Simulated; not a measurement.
A set of 12 reactions (group exchange), with CCSD(T)/CBS values in kJ/mol:

| reaction | ΔE |
| --- | --- |
| `[BH2][SnH2][SiH2][SiH3]` + `CC=N` → `BCC=N` + `[SiH3][SiH2][SnH3]` | -7.7 |
| `S[SiH2]BCl` + `O=CCCl` → `S[SiH2]Cl` + `O=CCBCl` | -198.3 |
| `[AlH2][CH]1C[SiH2]1` + `[SnH4]` → `[SnH3][CH]1C[SiH2]1` + `[AlH3]` | 33.3 |
| `C=C[SiH](Cl)S[SiH2]Cl` + `C=C` → `C=C[SiH](Cl)C=C` + `S[SiH2]Cl` | 68.1 |
| `[Cl][Zr]([Cl])([Cl])[Br]` + `FBr` → `[F][Zr]([Cl])([Cl])[Cl]` + Br₂ | -162.7 |
| `[F][GaH][F]` + `CF` → `F[CH2][GaH][F]` + H–F | 109.8 |
| `BC1(B)C[SiH2]1` + `[AlH2][O][SiH3]` → `[BH2][AlH][O][SiH3]` + `BC1C[SiH2]1` | 78.6 |
| `[CH3][AlH2]` + `[SiH3]O[SiH2]Br` → `[AlH2][SiH2]O[SiH3]` + `CBr` | 175.1 |
| `CNC[TeH]` + `C=[Se]` → `[Se]=C[TeH]` + `CNC` | -27.8 |
| `FC[SiH2][SnH3]` + `BS` → `FC[SiH2]BS` + `[SnH4]` | 44.5 |
| `B1N[SiH2]1` + `NC1=C(O)C1` → `N[SiH]1BN1` + `OC1=CC1` | -120.5 |
| `O[SiH](F)[SeH]` + `[Cl][InH][Cl]` → `[Cl][In]([Cl])[SeH]` + `O[SiH2]F` | -40.2 |

Gas-phase electronic energies from the program, PBE0-D4/def2-TZVP geometries. CCSD(T)/CBS adds triple-zeta CCSD(T) − MP2 to the extrapolated MP2 energy (def2 sets, frozen cores). This one scheme is used for every species. Functionals use def2-TZVPP. B3LYP here is the variant with VWN-RPA as its local correlation; programs differ in this. def2 core potentials past Kr. For Br, Ga, In, Se, Sn, Te, Zr outer-core shells are correlated without core-valence functions, which leaves a few kJ/mol of doubt a bond. Scalar relativity is left out up to krypton. One conformer a species, not always the lowest.

Question: Give the mean, mean absolute and largest difference (level minus CCSD(T)/CBS, kJ/mol) for: PBE-D4, r2SCAN-D4, ωB97X-V, ωB97M-V, B2PLYP, PBE, r2SCAN, PBE0, B3LYP, MP2/def2-TZVPP, CCSD/def2-TZVPP, HF/def2-QZVPP, MP2/def2-QZVPP, HF/CBS(def2). (Best estimate.)

Answer: the program gave:
```csv
level,mean,mean absolute,largest
PBE-D4,0.0,9.6,20.7
r2SCAN-D4,0.3,7.2,-18.1
ωB97X-V,0.1,5.4,9.7
ωB97M-V,0.9,4.9,9.4
B2PLYP,-0.7,5.0,13.2
PBE,-1.2,10.5,21.1
r2SCAN,0.0,7.6,-18.6
PBE0,-1.1,7.9,15.3
B3LYP,-2.1,7.8,-13.9
MP2/def2-TZVPP,1.2,4.9,10.3
CCSD/def2-TZVPP,-0.4,3.7,9.5
HF/def2-QZVPP,-1.7,8.7,33.7
MP2/def2-QZVPP,1.1,5.7,12.1
HF/CBS(def2),-1.7,8.7,34.1
```

The largest T1 diagnostic in the set is 0.016, for `[F][Zr]([Cl])([Cl])[Cl]` (customary mark 0.02).

CCSD(T)/CBS is a level of theory with its own doubt, and the functionals carry their triple-zeta basis error, so these figures describe this set and don't rank the functionals.

Wall-clock times of runs on species here (2 to 13 atoms): PBE-D4/def2-TZVPP single point (46 runs), 0.2 to 4.4 s each on 2 to 4 threads, plus one NVIDIA H100 GPU for 2 of the runs; wB97X-V/def2-TZVPP single point (46 runs), 0.4 to 15 s each on 2 to 4 threads, plus one NVIDIA H100 GPU for 2 of the runs; MP2/def2-QZVPP single point (35 runs), 2.6 to 39 s each on 2 to 4 threads, plus one NVIDIA H100 GPU for 3 of the runs; PBE0-D4/def2-TZVP vibrational analysis (39 runs), 1.2 s to 3.6 min each on 2 to 4 threads, plus one NVIDIA H100 GPU for one of the runs. They ran on various AMD EPYC, Arm Neoverse and Intel Xeon processors (where recorded). Some hosts and some GPUs were shared with other jobs. The program was a development build.
